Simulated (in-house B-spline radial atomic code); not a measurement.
Checks on a self-consistent run for the neptunium ion Np⁷⁺, [Ar] 3d10 4s2 (4p1/2)1 (4p3/2)4 4d10 4f14 5s2 5p6 5d10 5f1 6s2 6p6. All numbers are computed (Dirac-Hartree-Fock, average of the jj configuration; Fermi nucleus of rms radius 5.74355 fm) with an all-electron radial atomic-structure program (B-spline basis), not measured.

| orbital | q | ε (Eh) | <1/r> | <r²> | small-component weight |
| --- | --- | --- | --- | --- | --- |
| 1s1/2 | 2 | -4398.60104 | 124.825 | 0.000254077 | 0.13054 |
| 2s1/2 | 2 | -836.09319 | 31.6478 | 0.0037331 | 0.030858 |
| 2p1/2 | 2 | -805.69944 | 31.5648 | 0.00257267 | 0.030973 |
| 2p3/2 | 4 | -657.14187 | 23.0671 | 0.00373214 | 0.026097 |
| 3s1/2 | 2 | -218.63667 | 11.5182 | 0.0240979 | 0.010633 |
| 3p1/2 | 2 | -204.76444 | 11.4012 | 0.0217152 | 0.010558 |
| 3p3/2 | 4 | -170.16803 | 9.17542 | 0.0277252 | 0.0091633 |
| 3d3/2 | 4 | -148.50334 | 9.05791 | 0.0208319 | 0.0090171 |
| 3d5/2 | 6 | -141.58381 | 8.60934 | 0.0224475 | 0.0086602 |
| 4s1/2 | 2 | -60.92114 | 4.93934 | 0.110965 | 0.0038708 |
| 4p1/2 | 1 | -54.96344 | 4.81877 | 0.111591 | 0.0037581 |
| 4p3/2 | 4 | -45.53205 | 4.08745 | 0.136347 | 0.003271 |
| 4d3/2 | 4 | -35.35691 | 3.90191 | 0.13537 | 0.0030471 |
| 4d5/2 | 6 | -33.84946 | 3.75072 | 0.143199 | 0.0029245 |
| 4f5/2 | 6 | -20.62141 | 3.48198 | 0.135013 | 0.0025662 |
| 4f7/2 | 8 | -20.24403 | 3.42451 | 0.138744 | 0.0025136 |
| 5s1/2 | 2 | -17.16391 | 2.20348 | 0.468769 | 0.0012566 |
| 5p1/2 | 2 | -14.54190 | 2.1134 | 0.505744 | 0.0011922 |
| 5p3/2 | 4 | -12.28232 | 1.83081 | 0.61657 | 0.0010009 |
| 5d3/2 | 4 | -8.28630 | 1.62524 | 0.756702 | 0.00081918 |
| 5d5/2 | 6 | -7.93515 | 1.56708 | 0.800671 | 0.00077679 |
| 5f5/2 | 0.42857 | -3.83631 | 1.18938 | 1.3469 | 0.00047493 |
| 5f7/2 | 0.57143 | -3.78856 | 1.17106 | 1.38272 | 0.00046272 |
| 6s1/2 | 2 | -5.42160 | 0.996368 | 2.00443 | 0.00035846 |
| 6p1/2 | 2 | -4.46352 | 0.925563 | 2.30891 | 0.00032109 |
| 6p3/2 | 4 | -3.94255 | 0.819568 | 2.79223 | 0.00026651 |

Electron-electron repulsion V_ee = 9885.6981 hartree.

**Question.** What total energy follows from the eigenvalues?

**Answer.** The eigenvalues count the repulsion twice, so E = Σqε - V_ee = -18902.131 - 9885.698 = -28787.829 hartree; the run printed -28787.829.

**Question.** Does the Dirac virial theorem hold?

**Answer.** For a point nucleus E = -2c²Σq·w, with w the small-component weight. Here Σq·w = 0.76575 and c = 137.0360, so the ratio E/(-2c²Σq·w) is 1.000971; the finite nucleus accounts for the departure from 1.

**Question.** What diamagnetic shielding (Lamb formula) and susceptibility (Langevin formula) do the radii give?

**Answer.** σ = (α²/3)Σq<1/r> = 796.38/(3·137.036²) = 14136 ppm, and χ = -0.79199×10⁻⁶·Σq<r²> = -30.14×10⁻⁶ cm³/mol with Σq<r²> = 38.057 bohr². Both are non-relativistic formulas without the paramagnetism of open shells; for so heavy an element the full relativistic shielding is larger by tens of per cent and can be twice as large.

Timing: the calculation behind this took 1.5 s (wall time) on one thread (processor not recorded).
